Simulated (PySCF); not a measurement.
**Bonding in `FC(F)(F)[Se][SiH3]`**

Species: CH3F3SeSi.
Numbering: `[F:1][C:2]([F:3])([F:4])[Se:5][SiH3:6]` (hydrogens: H7, H8, H9 on Si6)

Geometry (PBE0-D3(BJ)/def2-SVP, Å), atoms numbered from 1 in this order:
```
atom  x, y, z in Å
F1    -1.035    1.354    0.706
C2    -1.493    0.472   -0.176
F3    -2.696    0.863   -0.570
F4    -1.617   -0.692    0.455
Se5   -0.335    0.342   -1.758
Si6    1.512   -0.465   -0.657
H7     1.996    0.513    0.357
H8     1.215   -1.774   -0.010
H9     2.510   -0.630   -1.751
```

Bond orders from the PBE0/pcSseg-1 density (PySCF). Isolated species at its PBE0-D3(BJ)/def2-SVP geometry, gas phase. The calculation is non-relativistic, for selenium too.

Where do the orders between heavy atoms depart from those drawn in the SMILES?

The largest departure is 0.112, at Se5–Si6 (drawn single, 0.888).

Set the Mayer orders of the bonds between heavy atoms beside their lengths.

| bond | drawn as | length (Å) | Mayer order |
| --- | --- | --- | --- |
| F1–C2 | single | 1.329 | 1.004 |
| C2–F3 | single | 1.325 | 1.020 |
| C2–F4 | single | 1.330 | 1.001 |
| C2–Se5 | single | 1.965 | 0.993 |
| Se5–Si6 | single | 2.296 | 0.888 |

And the bonds to hydrogen?

H–Si: 0.92 to 0.94 (3 bonds).

Sum the orders of all bonds at each heavy atom with more than one neighbour and set the sums beside the valence in the SMILES.

C2 4.018 (drawn 4), Se5 1.881 (drawn 2), Si6 3.675 (drawn 4). Orders between atoms that aren't bonded are not in these sums.

Mayer orders depend on the basis set.

Timing: the PBE0/pcSseg-1 NMR shielding run behind this (9 atoms in its input) took 15 s of wall time on one thread of Arm Neoverse V1, with a peak memory of 0.92 GiB. The host was shared, so the time is rough.
